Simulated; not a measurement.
Results of a calculation; reference values are marked as such.
Kinetic energies: the exact non-interacting value of the Kohn-Sham orbitals and orbital-free approximations, as 100 (|E| - |E exact|)/|E exact|, negative where the magnitude is too small. Species: Xe [Xe]; Ba [Xe] 6s2. Code: a radial shooting solver on a logarithmic mesh with Libxc functionals. Model: non-relativistic Kohn-Sham, exchange-only LDA, spin-polarised, spherical densities, point nucleus. Every spin shell is full or empty, so the densities are truly spherical. Functionals are evaluated on that one density, not self-consistently.

functional            Xe       Ba
exact (hartree)  7223.66  7874.73
Thomas-Fermi       -5.19    -5.16
von Weizsacker    -59.52   -59.98
TF + vW           +35.29   +34.86
TF + vW/9          -0.69    -0.71
TF + vW/5          +2.91    +2.85
LC94               +0.05    +0.03
APBEK              +0.10    +0.08
revAPBEK           +0.27    +0.24
Perdew 92          -0.68    -0.70
Thakkar            -0.62    -0.65
Pearson            -0.91    -0.92
LKT               +18.58   +18.31
PG1               +14.57   +14.35
DePristo-Kress     -0.12    -0.15
Ernzerhof          -0.43    -0.45

Two timed runs behind this needed 0.33 s of wall time each, on one thread (processor not recorded).
